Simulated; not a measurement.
Results of a calculation; reference values are marked as such.
Se III, 32 electrons, occupied as [Ar] 3d10 4s2 4p1 4f1 (not the ground configuration). Code: a radial shooting solver on a logarithmic mesh with Libxc functionals. Model: non-relativistic Kohn-Sham, LDA (Slater exchange, Perdew-Wang correlation), spin-polarised, spherical densities, point nucleus; open shells are filled with parallel spins first.

Unscreened Slater integrals over Kohn-Sham orbitals (hartree). They are taken over the spin-up orbitals.

F0(4f,4f): 0.16993
F2(4f,4f): 0.090957
F4(4f,4f): 0.059707
F6(4f,4f): 0.043823
F0(4f,4p): 0.21474
F2(4f,4p): 0.054574
G2(4f,4p): 0.027016
G4(4f,4p): 0.017682
F0(4f,4s): 0.21597
G3(4f,4s): 0.014594
F0(4f,3d): 0.21778
F2(4f,3d): 0.0086603
F4(4f,3d): 0.0015460
G1(4f,3d): 0.0012054
G3(4f,3d): 0.00067594
G5(4f,3d): 0.00045921
F0(4p,4p): 0.47400
F2(4p,4p): 0.25148
F0(4p,4s): 0.50309
G1(4p,4s): 0.34000
F0(4p,3d): 0.61209
F2(4p,3d): 0.13373
G1(4p,3d): 0.047181
G3(4p,3d): 0.043211
F0(4s,4s): 0.53946
F0(4s,3d): 0.68488
G2(4s,3d): 0.061878
F0(3d,3d): 1.4714
F2(3d,3d): 0.69911
F4(3d,3d): 0.43865

Derived for the open shells (J is the average intra-shell exchange parameter used in DFT+U). 4p: J = F2/5 = 0.05030 hartree. 4f: F4/F2 = 0.656, F6/F2 = 0.482, J = (286 F2 + 195 F4 + 250 F6)/6435 = 0.007554 hartree.

Timing: the run behind this needed 0.22 s (wall time) on one thread of Arm Neoverse N1. The host was shared, so the time is rough.
